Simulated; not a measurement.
Rn2+, 84 electrons, occupied as [Hg] 6p4. All-electron calculation, scalar-relativistic Kohn-Sham, r2SCAN, spin-polarised, spherical densities, finite nucleus; open shells are filled with parallel spins first (spin-orbit coupling, left out, can overturn this in heavy ions); meta-GGA in the generalised Kohn-Sham scheme; Fermi nuclear charge, rms radius 5.6915 fm. Program: a radial shooting solver on a logarithmic mesh with Libxc functionals.

Normalised radial functions P(r) = r R(r), r in bohr:

```
   r/bohr * 5d up, o 6p up, + 6p down (the largest magnitude, 1.08, reaches the edge; | marks zero, & curves that meet)
 0.001068                             &
 0.001436                             &
  0.00193                             &
 0.002616                             &
 0.003517                             &
 0.004767                             &
 0.006409                             *&
 0.008616                             *&
  0.01168                             *&
   0.0157                             |*&
  0.02111                             |* &
  0.02861                             | *&
  0.03846                             |  &*
  0.05171                             | &   *
  0.07008                            &|        *
  0.09422                         &   |         *
   0.1277                         &   |       *
   0.1717                            &*
   0.2308                   *         |   &
   0.3128              *              |     &
   0.4206                      *      |&
   0.5655                     +o      |         *
   0.7664                    &        |                        *
     1.03                             &                          *
    1.385                             |            &     *
    1.877                             |        *         &
    2.524                             |  *             &
    3.421                             |*       &
    4.599                             *  &
    6.184                             &+
```

5d up: eigenvalue -67.290 eV, 2 radial nodes at r = 0.171, 0.480 bohr, <r> = 1.08 bohr, 90 % of the charge inside 1.59 bohr. 6p up: eigenvalue -26.109 eV, 4 radial nodes at r = 0.0650, 0.186, 0.435, 1.04 bohr, <r> = 2.23 bohr, 90 % of the charge inside 3.21 bohr. 6p down: eigenvalue -24.008 eV, 4 radial nodes at r = 0.0650, 0.186, 0.435, 1.03 bohr, <r> = 2.25 bohr, 90 % of the charge inside 3.25 bohr.

The run behind this needed 0.28 s of wall time on one thread (processor not recorded).
